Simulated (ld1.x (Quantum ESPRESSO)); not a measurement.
Yb (Z = 70) PAW: all-electron and pseudo phase curves

ytterbium (Yb), PAW, made with ld1.x (Quantum ESPRESSO) 7.5 (PBEsol, scalar-relativistic). Core [Kr] 4d10, reference 4f13 5s2 5p6 5d1 6s2 6p0. Waves: 5s (bound): rcut 2.10, rcutus 2.25 bohr; 6s (bound): rcut 2.10, rcutus 2.25 bohr; 5p (bound): rcut 1.85, rcutus 2.00 bohr; 6p (bound, empty): rcut 1.85, rcutus 2.00 bohr; 5d (bound): rcut 2.10, rcutus 2.70 bohr; 5d channel at 1.6 Ry: rcut 2.10, rcutus 2.70 bohr; 4f (bound): rcut 1.10, rcutus 1.25 bohr; 4f channel at 0.3 Ry: rcut 1.10, rcutus 1.25 bohr. Local part: all-electron potential smoothed inside 2.00 bohr (lloc = -2). Core correction: Bessel-smoothed model core inside 1.15 bohr. Augmentation charge: PSQ, inside the norm-conserving radii.

The phase is arctan(r·u′/u) with u = r·R(r), unwrapped; energies in Ry, scanned from -6 to 5 Ry. A pole is an energy at which the radial function vanishes at the test radius. The pseudo phase is shifted by a multiple of π to meet the all-electron one at the reference energy, and phase errors are pseudo minus all-electron; the curves can meet again beyond the range given. Levels narrower than the energy grid can be missing from the lists of poles.

Q: For each channel, where are the poles, and over which energies does the pseudopotential scatter like the atom?

A:

```tsv
channel	radius (bohr)	reference energy (Ry)	poles, all-electron	poles, pseudo	unbroken range about the reference energy with phases within 0.05 rad	phase error 1 Ry above the reference energy (rad)
s	2.95	-0.34	-4.34, 1.83	-4.34, 1.84	the whole range	+0.000
p	2.95	-0.10	-2.20, 3.20	-2.20, 3.16	the whole range	-0.002
d	2.95	-0.14	0.50	0.50, 4.91	below 2.5	-0.001
f	2.95	-0.71	-0.70, 3.37	-0.69, 3.38	the whole range	+0.000
```

Phases in the d channel:

```csv
E (Ry),all-electron,pseudo
-6.00,1.431,1.431
-5.74,1.428,1.427
-5.48,1.424,1.424
-5.22,1.421,1.420
-4.96,1.417,1.416
-4.70,1.412,1.411
-4.44,1.407,1.407
-4.18,1.402,1.401
-3.92,1.396,1.395
-3.66,1.390,1.389
-3.40,1.383,1.382
-3.14,1.374,1.373
-2.88,1.365,1.364
-2.62,1.354,1.353
-2.36,1.341,1.339
-2.10,1.325,1.323
-1.84,1.304,1.303
-1.58,1.278,1.276
-1.32,1.241,1.239
-1.06,1.185,1.183
-0.80,1.086,1.085
-0.54,0.864,0.863
-0.28,0.112,0.111
-0.02,-1.053,-1.053
0.24,-1.425,-1.426
0.50,-1.571,-1.572
0.76,-1.657,-1.657
1.02,-1.723,-1.723
1.28,-1.787,-1.787
1.54,-1.859,-1.859
1.80,-1.957,-1.958
2.06,-2.112,-2.115
2.32,-2.404,-2.421
2.58,-2.993,-3.059
2.84,-3.720,-3.806
3.10,-4.134,-4.199
3.36,-4.336,-4.387
3.62,-4.449,-4.494
3.88,-4.520,-4.563
4.14,-4.570,-4.613
4.40,-4.608,-4.652
4.66,-4.637,-4.684
4.92,-4.662,-4.714
```

Time and hardware: the calculation behind this needed 2.9 s of wall time on one thread (processor not recorded).
